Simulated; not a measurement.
Reactions of GeH₄OTe (`[OH][GeH2][TeH]`).

Calculated with an electronic-structure code (gas phase, PBE0-D4/def2-TZVP geometries, no zero-point term in ΔE). CBS: MP2 limit from def2 TZ/QZ plus the TZ coupled-cluster correction, frozen cores. This one scheme is used for every species. Elements past krypton have def2 core potentials. For Ge, Te outer-core shells are correlated without core-valence functions, which leaves a few kJ/mol of doubt a bond. Scalar relativity is left out up to krypton. Each species was taken in one conformer, which may not be the lowest.

Problem. Order these by ΔE at CCSD(T)/CBS, lowest first. (An estimate is asked.)
A. `[OH][GeH2][TeH]` → `[OH][GeH]` + H₂Te
B. `[OH][GeH2][TeH]` + `FC(F)F` → `FC(F)(F)[TeH]` + `[OH][GeH3]`
C. `[OH][GeH2][TeH]` + `C=CCl` → `C=C(Cl)[TeH]` + `[OH][GeH3]`
D. `[OH][GeH2][TeH]` + H₂ → `[GeH3][TeH]` + H₂O
E. `[OH][GeH2][TeH]` + `N[SiH](O)O` → `[OH][GeH2][NH][SiH](O)O` + H₂Te

Solution. D (+5.2 kJ/mol), E (+30.2 kJ/mol), C (+109.2 kJ/mol), B (+137.8 kJ/mol), A (+171.6 kJ/mol).

Largest T1 diagnostic: 0.016, for `[OH][GeH]`.

Wall-clock times of runs on species here: PBE0-D4/def2-TZVP vibrational analysis (12 runs), 0.15 s to 2.3 min each. They ran on 2 to 4 threads of various AMD EPYC, Arm Neoverse and Intel Xeon processors (where recorded). Some shared hosts; development build.
